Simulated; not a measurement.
# Ligand exchange: Si(CH3)3(NH2) + Si2N2H8 → Si(CH3)2(NH2)2 + CH9NSi2

Species: Si(CH3)3(NH2), singlet; Si2N2H8 `NN([SiH3])[SiH3]`, singlet; Si(CH3)2(NH2)2, singlet; CH9NSi2 `CN([SiH3])[SiH3]`, singlet. The partners trade CH3 for NH2: Si–CH3 and N–NH2 bonds give way to Si–NH2 and N–CH3.

Shapes, held fixed at every level: PBE0-D4/def2-TZVP. Flexible molecules stand in one conformer, not always the lowest. Programs: an electronic-structure code. The zero-point and thermal change to 298 K, harmonic and unscaled (PBE0-D4/def2-TZVP), is +2.1 kJ/mol.

Task: Estimate ΔH(298 K) of this reaction.

Result: The highest level, CCSD(T)/CBS estimate, gives ΔH(298 K) = -161.7 kJ/mol; the levels span -163.0 to -143.0. The column of differences is taken from that level and isn't an error. No measured value is set beside it here. The CBS estimate extrapolates MP2 from def2-TZVPP and def2-QZVPP and adds CCSD(T) − MP2 in the triple-zeta set, cores frozen. Core time is wall time times threads, on shared x86 and Arm servers, and rough.

```json
{"level": "BHLYP-D4/def2-TZVPP", "kind": "global hybrid", "ΔH(298 K) (kJ/mol)": "-163.0", "less CCSD(T)/CBS estimate": "-1.3", "core time (sum over the molecules)": "44 s"}
{"level": "PBE0-D4/def2-TZVPP", "kind": "global hybrid", "ΔH(298 K) (kJ/mol)": "-151.3", "less CCSD(T)/CBS estimate": "+10.4", "core time (sum over the molecules)": "42 s"}
{"level": "wB97M-V/def2-TZVPP", "kind": "range-separated hybrid", "ΔH(298 K) (kJ/mol)": "-155.4", "less CCSD(T)/CBS estimate": "+6.3", "core time (sum over the molecules)": "2.5 min"}
{"level": "B2PLYP/def2-TZVPP", "kind": "double hybrid", "ΔH(298 K) (kJ/mol)": "-158.3", "less CCSD(T)/CBS estimate": "+3.4", "core time (sum over the molecules)": "76 s"}
{"level": "CCSD(T)/def2-SVP", "kind": "coupled cluster or CI", "ΔH(298 K) (kJ/mol)": "-143.0", "less CCSD(T)/CBS estimate": "+18.7", "core time (sum over the molecules)": "78 s"}
{"level": "CCSD/def2-SVP", "kind": "coupled cluster or CI", "ΔH(298 K) (kJ/mol)": "-145.2", "less CCSD(T)/CBS estimate": "+16.5", "core time (sum over the molecules)": "–"}
{"level": "CCSD(T)/def2-TZVPP", "kind": "coupled cluster or CI", "ΔH(298 K) (kJ/mol)": "-159.0", "less CCSD(T)/CBS estimate": "+2.7", "core time (sum over the molecules)": "50 min"}
{"level": "CCSD(T)/CBS estimate", "kind": "coupled cluster or CI", "ΔH(298 K) (kJ/mol)": "-161.7", "less CCSD(T)/CBS estimate": "0.0", "core time (sum over the molecules)": "57 min"}
```

Run times: 28 of the runs behind this (inputs of 12 to 16 atoms) needed 1.9 s to 3.9 min of wall time each (median 4.9 s), on 4 to 8 threads of various Arm Neoverse and Intel Xeon processors. For example: PBE0-D4/def2-TZVPP single point (4 runs), 1.9 to 3.1 s each; BHLYP-D4/def2-TZVPP single point (4 runs), 2 to 3.1 s each; CCSD(T)/def2-SVP single point (4 runs), 2.5 to 6 s each; wB97M-V/def2-TZVPP single point (4 runs), 6.5 to 10 s each; PBE0-D4/def2-TZVP vibrational analysis (4 runs), 92 s to 2.6 min each; CCSD(T)/def2-TZVPP single point (4 runs), 58 s to 3.9 min each. Each time covers all that its run computed. The hosts were shared with other jobs. The program was a development build.
